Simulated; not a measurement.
Reactions of `[SiH3]OC[SiH2]S`.

Calculated with an electronic-structure code (gas phase, PBE0-D4/def2-TZVP geometries, no zero-point term in ΔE). CBS: MP2 limit from def2 TZ/QZ plus the TZ coupled-cluster correction, frozen cores. This one scheme is used for every species. Functionals use def2-TZVPP. For Se outer-core shells are correlated without core-valence functions, which leaves a few kJ/mol of doubt a bond. Scalar relativity is left out up to krypton. Each species was taken in one conformer, which may not be the lowest.

```tsv
reaction	MP2/CBS(def2) (kcal/mol)	B2PLYP (kcal/mol)	CCSD/CBS(def2) (kcal/mol)
`[SiH3]OC[SiH2]S` + `CNC` → `CN(C)[SiH2]S` + `CO[SiH3]`	-18.4	-17.3	-17.2
`[SiH3]OC[SiH2]S` + `C=C[O][AlH2]` → `[AlH2][O][SiH2]S` + `C=CCO[SiH3]`	-42.7	-40.4	-42.3
`[SiH3]OC[SiH2]S` + H₂Se → `S[SiH2][SeH]` + `CO[SiH3]`	-19.2	-17.7	-18.0
`[SiH3]OC[SiH2]S` + `[SiH3]C1=CN1` → `[SiH3]C1=CN1[SiH3]` + `OC[SiH2]S`	14.1	15.0	15.6
`[SiH3]OC[SiH2]S` + `C[SeH]` → `C[Se][SiH2]S` + `CO[SiH3]`	-21.3	-18.9	-19.4
`[SiH3]OC[SiH2]S` + `OCNCO` → `OCN[SiH2]S` + `OCCO[SiH3]`	-21.5	-20.2	-21.0
`[SiH3]OC[SiH2]S` + `BC` → `BC[SiH2]S` + `CO[SiH3]`	-7.0	-6.4	-6.4
`[SiH3]OC[SiH2]S` + `OCS` → `[SiH3]OCS` + `OC[SiH2]S`	0.0	-0.2	0.0
`[SiH3]OC[SiH2]S` → `O[SiH2]C[SiH2]S`	-31.0	-27.4	-28.9
`[SiH3]OC[SiH2]S` + `O[SiH2]O[SiH2]Cl` → `O[SiH2]O[SiH2]S` + `[SiH3]OC[SiH2]Cl`	0.7	0.4	0.6
```

(1) Give the CCSD(T)/CBS values in the same order. (An estimate is asked.)

Largest T1 diagnostic: 0.014, for `[SiH3]C1=CN1[SiH3]`.

Results:

(1) The program gave: -17.2, -41.5, -17.8, 14.8, -19.7, -20.7, -6.5, 0.0, -29.1, 0.6 kcal/mol.

Wall times of runs on species here (3 to 14 atoms): PBE0-D4/def2-TZVPP single point (25 runs), 0.56 to 6 s each; PBE0-D4/def2-TZVP relaxation (25 runs), 3.7 s to 2.7 min each; PBE0-D4/def2-TZVP vibrational analysis (17 runs), 4.5 s to 5.7 min each; CCSD(T)/def2-TZVPP single point (25 runs), 1.4 s to 14 min each. They ran on 2 to 4 threads of various AMD EPYC, Arm Neoverse and Intel Xeon processors (where recorded). Some hosts were shared, and the program was a development build.
